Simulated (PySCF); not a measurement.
Isomers of CH8N2Si. Gas-phase values, no solvent. One relaxed conformer stands for each flexible species; it need not be the lowest. Strings in code marks are SMILES.

All values below come from PBE-D3(BJ)/def2-TZVP // B3LYP-D3(BJ)/def2-TZVP run with PySCF. Delta-SCF ions had no search for a lower state. Excitations are Tamm–Dancoff values on a coarser integration grid. The basis has no diffuse functions, so Rydberg states are missing or too high.

```csv
species,vertical ionisation energy (Delta-SCF) (eV),S1 oscillator strength,HOMO (eV),S1 excitation (TDA) (eV)
`CN[SiH2]N`,?,0.035,-5.25,5.50
`NC(N)[SiH3]`,8.63,0.020,-5.42,?
`C(N)[SiH2]N`,?,0.006,-4.97,4.74
`[SiH3]NCN`,?,0.056,-5.37,5.13
```

Fill in the missing entries.


- `CN[SiH2]N`, vertical ionisation energy (Delta-SCF) (eV): 8.38
- `NC(N)[SiH3]`, S1 excitation (TDA) (eV): 5.26
- `C(N)[SiH2]N`, vertical ionisation energy (Delta-SCF) (eV): 8.17
- `[SiH3]NCN`, vertical ionisation energy (Delta-SCF) (eV): 8.46
